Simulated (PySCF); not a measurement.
Molecule: SMILES CC1=C(Br)CC1, C₅H₇Br.

Bonds (- single, = double, # triple, : aromatic): C1-C2, C2=C3, C3-Br4, C3-C5, C5-C6, C6-C2. C1 carries H7, H8, H9; C5 carries H10, H11; C6 carries H12, H13.

Frames of a GFN2-xTB Langevin trajectory at 200 K; GIAO PBE0/pcSseg-1 shieldings in PySCF, gas phase, non-relativistic; equivalent atoms averaged within each frame.

References, each an isolated molecule treated in the same way: ¹³C (186.93 ppm) and ¹H (31.72 ppm) vs TMS; ⁷⁹Br (2622.05 ppm) vs HBr. The references are static minima.

Problem. How do the shifts (ppm) fluctuate along the trajectory?

Solution. 
```tsv
time (fs)	C2	C3	C5	C6	C1	Br4	H10/H11	H7/H8/H9	H12/H13
250	156.2	134.8	44.5	31.9	20.5	526	3.26	2.57	2.40
425	158.8	134.9	38.6	37.0	18.4	537	2.96	2.32	3.11
625	157.5	132.3	35.5	37.3	16.5	500	2.19	1.56	3.12
800	159.1	131.8	40.7	34.8	15.9	455	3.27	1.64	2.73
1000	165.5	143.0	46.1	34.6	17.0	529	3.69	1.87	2.50
mean of frames	159.4	135.4	41.1	35.1	17.6	509	3.07	1.99	2.77
standard deviation	3.6	4.5	4.3	2.2	1.8	33	0.56	0.44	0.34
```

5 frames give an uncertainty of the mean of about the standard deviation over 2.2 at best, since frames this close in time may not be independent; classical motion lacks zero-point vibration, and the reference would need the same averaging.

Time and hardware: 5 timed runs behind this (PBE0/pcSseg-1 NMR shielding; inputs of 13 atoms) took 22 to 31 s of wall time each (median 22 s), on one thread of Intel Xeon Platinum 8259CL. The hosts were shared, so the times are rough.
